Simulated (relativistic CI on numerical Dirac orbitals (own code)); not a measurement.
Energy levels of Mt⁹¹⁺

Computed by Dirac-Coulomb-Breit CI, KLI orbitals optimised for each configuration, QED by a radiative potential, unscaled Slater integrals (own radial code, finite nucleus).

Configurations in the expansion (outside the closed core [Ne]): 3s2 3p6, 3s2 3p5 3d, 3s 3p6 3d, 3s2 3p5 4s, 3s2 3p5 4p, 3s2 3p5 4d, 3s2 3p5 4f, 3s 3p6 4s, 3p6 3d2, 3p5 3d3, 3p5 3d2 4s, 3p5 3d2 4p, 3p5 3d2 4d, 3p5 3d2 4f, 3p6 3d 4s, 3p5 3d 4s2, 3p5 3d 4s 4p, 3p5 3d 4s 4d, 3p5 3d 4s 4f. Double excitations out of closed p, d and f shells are left out; levels of such configurations are missing from the list, as are those of other unlisted configurations, and high levels can miss mixing partners.

| No. | Configuration | Term | J | E (eV) | % | Lifetime (s) | jj configuration (%) |
| --- | --- | --- | --- | --- | --- | --- | --- |
| 1 | 3s2 3p6 | 1S | 0 | 0.00 | 100 |  | closed (100) |
| 2 | 3s2 3p5 3d | 3P° | 0 | 397.50 | 100 |  | 3p3/2^3 3d3/2 (100) |
| 3 | 3s2 3p5 3d | 3P° | 1 | 418.32 | 59 | 2.46e-11 | 3p3/2^3 3d3/2 (100) |
| 4 | 3s2 3p5 3d | 3F° | 3 | 419.32 | 54 | 1.23e-01 | 3p3/2^3 3d3/2 (100) |
| 5 | 3s2 3p5 3d | 3D° | 2 | 427.75 | 53 | 1.52e-04 | 3p3/2^3 3d3/2 (100) |
| 6 | 3s2 3p5 3d | 3F° | 4 | 874.56 | 100 | 1.92e-09 | 3p3/2^3 3d5/2 (100) |
| 7 | 3s2 3p5 3d | 1D° | 2 | 884.96 | 47 | 1.78e-09 | 3p3/2^3 3d5/2 (100) |
| 8 | 3s2 3p5 3d | 3D° | 3 | 902.52 | 71 | 1.70e-09 | 3p3/2^3 3d5/2 (100) |
| 9 | 3s2 3p5 3d | 1P° | 1 | 950.60 | 60 | 1.33e-13 | 3p3/2^3 3d5/2 (99) |
| 10 | 3s2 3p5 3d | 3F° | 2 | 2915.68 | 74 | 6.77e-12 | 3p1/2 3p3/2^4 3d3/2 (100) |
| 11 | 3s2 3p5 3d | 3D° | 1 | 2980.73 | 48 | 8.03e-15 | 3p1/2 3p3/2^4 3d3/2 (100) |
| 12 | 3s 3p6 3d | 3D | 1 | 3328.76 | 100 | 4.78e-15 | 3s 3d3/2 (100) |
| 13 | 3s 3p6 3d | 3D | 2 | 3341.72 | 64 | 4.70e-15 | 3s 3d3/2 (100) |
| 14 | 3s2 3p5 3d | 3P° | 2 | 3387.85 | 47 | 6.68e-12 | 3p1/2 3p3/2^4 3d5/2 (100) |
| 15 | 3s2 3p5 3d | 3F° | 3 | 3395.55 | 44 | 6.68e-12 | 3p1/2 3p3/2^4 3d5/2 (100) |
| 16 | 3s 3p6 3d | 3D | 3 | 3795.28 | 100 | 4.74e-15 | 3s 3d5/2 (100) |
| 17 | 3s 3p6 3d | 1D | 2 | 3820.75 | 64 | 4.76e-15 | 3s 3d5/2 (100) |
| 18 | 3s2 3p5 4s | 3P° | 2 | 5455.99 | 100 | 1.23e-12 | 3p3/2^3 4s (100) |
| 19 | 3s2 3p5 4s | 1P° | 1 | 5463.23 | 67 | 3.92e-15 | 3p3/2^3 4s (100) |
| 20 | 3s2 3p5 4p | 3P | 1 | 5613.47 | 50 | 6.79e-15 | 3p3/2^3 4p1/2 (100) |
| 21 | 3s2 3p5 4p | 3D | 2 | 5615.65 | 50 | 6.80e-15 | 3p3/2^3 4p1/2 (100) |
| 22 | 3s2 3p5 4p | 1P | 1 | 6590.66 | 56 | 1.17e-14 | 3p3/2^3 4p3/2 (100) |
| 23 | 3s2 3p5 4p | 3D | 3 | 6590.71 | 100 | 1.17e-14 | 3p3/2^3 4p3/2 (100) |
| 24 | 3s2 3p5 4p | 3P | 2 | 6601.00 | 67 | 1.14e-14 | 3p3/2^3 4p3/2 (100) |
| 25 | 3s2 3p5 4p | 1S | 0 | 6637.47 | 65 | 1.26e-14 | 3p3/2^3 4p3/2 (100) |
| 26 | 3p6 3d2 | 3F | 2 | 6685.02 | 69 |  | 3d3/2^2 (100) |
| 27 | 3p6 3d2 | 3P | 0 | 6728.96 | 63 |  | 3d3/2^2 (100) |
| 28 | 3s2 3p5 4d | 3P° | 0 | 6775.12 | 100 | 4.24e-14 | 3p3/2^3 4d3/2 (100) |
| 29 | 3s2 3p5 4d | 3P° | 1 | 6782.99 | 56 | 7.31e-15 | 3p3/2^3 4d3/2 (100) |
| 30 | 3s2 3p5 4d | 3F° | 3 | 6783.02 | 53 | 4.24e-14 | 3p3/2^3 4d3/2 (100) |
| 31 | 3s2 3p5 4d | 3D° | 2 | 6789.91 | 54 | 4.18e-14 | 3p3/2^3 4d3/2 (100) |
| 32 | 3s2 3p5 4d | 3F° | 4 | 6969.46 | 100 | 5.14e-13 | 3p3/2^3 4d5/2 (100) |
| 33 | 3s2 3p5 4d | 1D° | 2 | 6974.24 | 47 | 4.99e-13 | 3p3/2^3 4d5/2 (100) |
| 34 | 3s2 3p5 4d | 1P° | 1 | 6974.61 | 61 | 8.85e-16 | 3p3/2^3 4d5/2 (100) |
| 35 | 3s2 3p5 4d | 3D° | 3 | 6980.04 | 71 | 5.02e-13 | 3p3/2^3 4d5/2 (100) |
| 36 | 3p5 3d3 | 3D° | 2 | 7089.22 | 28 |  | 3p3/2^3 3d3/2^3 (100) |
| 37 | 3p5 3d3 | 3P° | 1 | 7102.49 | 25 |  | 3p3/2^3 3d3/2^3 (99) |
| 38 | 3p5 3d3 | 3F° | 3 | 7104.50 | 26 |  | 3p3/2^3 3d3/2^3 (100) |
| 39 | 3p5 3d3 | 3P° | 0 | 7105.98 | 53 |  | 3p3/2^3 3d3/2^3 (100) |
| 40 | 3s2 3p5 4f | 3D | 1 | 7111.21 | 100 | 7.98e-16 | 3p3/2^3 4f5/2 (100) |
| 41 | 3s2 3p5 4f | 3G | 4 | 7120.89 | 54 | 8.21e-16 | 3p3/2^3 4f5/2 (100) |
| 42 | 3s2 3p5 4f | 3D | 2 | 7124.88 | 52 | 8.10e-16 | 3p3/2^3 4f5/2 (98) |
| 43 | 3s2 3p5 4f | 3F | 3 | 7129.93 | 51 | 8.19e-16 | 3p3/2^3 4f5/2 (100) |
| 44 | 3p6 3d2 | 3F | 3 | 7145.82 | 100 |  | 3d3/2 3d5/2 (100) |
| 45 | 3p6 3d2 | 3P | 2 | 7163.71 | 50 |  | 3d3/2 3d5/2 (100) |

Energies count from the lowest computed level; ° marks odd parity; lifetimes are radiative, by E1, M1, E2, M2, E3 decay to levels of this space only; some are left blank where a channel outside the calculation adds to the decay or the decay crosses a small, uncertain gap. Filled j subshells are mostly left out of the jj labels.

The mean weight of the leading LS term, summed over parents, in these 45 levels is 66 %, and that of the leading jj configuration (from the same eigenvectors) 100 %, so jj coupling describes them better and the LS labels are nominal.

At this charge energies of transitions that change n are usually good to better than 1 %, and those within a shell (Δn = 0) to a few per cent.

LS names give the leading component of a level, which can be under half, so a name can repeat, a term be missing and a line seem to break the LS rules.

Timing: the calculation behind this took 1.1 s (wall time) on one thread of Intel Xeon 6975P-C (Granite Rapids). The host was shared with other jobs.
